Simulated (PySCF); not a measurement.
**Heavy-atom effects in [W(PH2)(CO)5]- ([O+]#[C-]->[W-]([PH2])(<-[C-]#[O+])(<-[C-]#[O+])(<-[C-]#[O+])<-[C-]#[O+], [C₅H₂O₅PW]-)**

Cartesian coordinates in Å; atom numbers follow the order of the lines, from 1:
```xyz
14

W     0.002   -0.151   -0.343
P    -0.012   -0.125    2.335
H     1.031    0.836    2.569
H    -1.028    0.867    2.559
C     0.009   -0.129   -2.337
O     0.012   -0.098   -3.500
C     2.047   -0.164   -0.212
O     3.196   -0.168   -0.101
C    -2.044   -0.143   -0.231
O    -3.194   -0.138   -0.132
C     0.006    1.890   -0.142
O     0.004    3.030    0.024
C    -0.016   -2.200   -0.258
O    -0.031   -3.351   -0.187
```

Total charge -1.

[PySCF 2.14 with density-fitted X2C routines: GIAO shieldings; PBE0/pcSseg-1 (x2c-TZVPall-2c with s functions decontracted on W), no solvent, Gaussian nuclear model, structure from PBE0-D3(BJ)/def2-SVP]

Equivalent atoms are averaged.

Isotropic shieldings, spin-free X2C:
```
         atoms  σ (ppm)
            W1     4793
            O6    -67.5
O8/O10/O12/O14    -78.4
            C5    -44.7
 C7/C9/C11/C13    -44.6
         H3/H4    30.92
```

Task: What does spin–orbit coupling add to each value?

Result: 
| atoms | place against the nearest atom past Zn | spin change | σ, full (ppm) |
| --- | --- | --- | --- |
| W1 | itself | +3551 | 8344 |
| O6 | 2 bonds away | -3.4 | -70.9 |
| O8/O10/O12/O14 | 2 bonds away | -1.9 | -80.3 |
| C5 | bonded | +10.9 | -33.8 |
| C7/C9/C11/C13 | bonded | +9.7 | -34.8 |
| H3/H4 | 2 bonds away | +0.13 | 31.05 |

Spin change: spin–orbit X2C less spin-free X2C; at a heavy nucleus it also holds the spin-dependent field terms, which shield all compounds of the element alike (a few ppm at F already). Among H and C the largest spin change is at C5 (bonded): shielded by 10.9 ppm, so its chemical shift falls against a spin-free estimate.

Task: How much does spin–orbit coupling lower the total energy, and what happens to the HOMO–LUMO gap?

Result: With screened-nuclear spin–orbit coupling the energy falls by 323.3 eV, nearly all of it in the cores of the heavy atoms; the gap goes from 4.35 to 4.34 eV.

Of two timed runs behind this (inputs of 14 atoms), the shorter took 5 min of wall time and the longer 19 min, on one thread of Arm Neoverse V1. The hosts were shared with other jobs.
